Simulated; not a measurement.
Ionisation ladder of plutonium, from Pu XXIII to Pu XLIV. Each ion is in the ground configuration listed by NIST, and IE = E(next ion) - E(this ion). Calculated with a radial shooting solver on a logarithmic mesh with Libxc functionals: Dirac Kohn-Sham, PBE, spin-unpolarised, spherical densities, point nucleus; open shells are shared between the two j in proportion to 2j + 1.

species,configuration,"IE, Delta-SCF (eV)",-e(HOMO) (eV),HOMO,"IE, NIST (eV)",kind,error (eV)
Pu XXIII,[Xe] 4f14 5d4,569.01,548.86,5d5/2,575,theory,-6.0
Pu XXIV,[Xe] 4f14 5d3,599.49,579.03,5d5/2,605,theory,-5.5
Pu XXV,[Xe] 4f14 5d2,630.33,609.56,5d5/2,637,theory,-6.7
Pu XXVI,[Xe] 4f14 5d1,661.52,640.44,5d5/2,668,theory,-6.5
Pu XXVII,[Xe] 4f14,836.09,793.06,5p3/2,820,theory,+16.1
Pu XXVIII,[Kr] 4d10 4f14 5s2 5p5,870.74,827.10,5p3/2,850,theory,+20.7
Pu XXIX,[Kr] 4d10 4f14 5s2 5p4,905.66,861.40,5p3/2,890,theory,+15.7
Pu XXX,[Kr] 4d10 4f14 5s2 5p3,940.81,895.94,5p3/2,930,theory,+10.8
Pu XXXI,[Kr] 4d10 4f14 5s2 5p2,976.21,930.72,5p3/2,1030,theory,-53.8
Pu XXXII,[Kr] 4d10 4f14 5s2 5p1,1011.9,965.74,5p3/2,1070,theory,-58.1
Pu XXXIII,[Kr] 4d10 4f14 5s2,1178.4,1159.0,5s1/2,1180,theory,-1.6
Pu XXXIV,[Kr] 4d10 4f14 5s1,1217.4,1197.9,5s1/2,1220,theory,-2.6
Pu XXXV,[Kr] 4d10 4f14,1440.3,1401.3,4f7/2,1340,theory,+100.3
Pu XXXVI,[Kr] 4d10 4f13,1507.0,1467.4,4f7/2,1420,theory,+87.0
Pu XXXVII,[Kr] 4d10 4f12,1574.9,1534.5,4f7/2,1500,theory,+74.9
Pu XXXVIII,[Kr] 4d10 4f11,1643.8,1602.8,4f7/2,1580,theory,+63.8
Pu XXXIX,[Kr] 4d10 4f10,1713.8,1672.1,4f7/2,1660,theory,+53.8
Pu XL,[Kr] 4d10 4f9,1784.8,1742.4,4f7/2,1740,theory,+44.8
Pu XLI,[Kr] 4d10 4f8,1856.9,1813.9,4f7/2,1820,theory,+36.9
Pu XLII,[Kr] 4d10 4f7,1930.1,1886.3,4f7/2,1890,theory,+40.1
Pu XLIII,[Kr] 4d10 4f6,2004.2,1959.8,4f7/2,1990,theory,+14.2
Pu XLIV,[Kr] 4d10 4f5,2079.4,2034.3,4f7/2,2070,theory,+9.4

Reference values: NIST Atomic Spectra Database (exp. = measured, semi-emp. = semi-empirical, theory = theoretical value adopted there). The ionisation energy per charge of the ion left behind rises most, in proportion, at Pu XXVII ([Xe] 4f14), from 25.443 to 30.966 eV. Spin polarisation and multiplet splitting are left out, so open shells lie too high by an amount that depends on their filling. Sharing an open shell by 2j + 1 raises it above the true ground level by a part of the spin-orbit splitting, which enters the differences from NIST.

Beside tabulated values, note that spin-unpolarised runs miss the spin-polarisation part of the exchange energy of open shells.

Run times: 23 timed runs behind this took 0.17 to 0.24 s of wall time each (median 0.18 s), on one thread (processor not recorded).
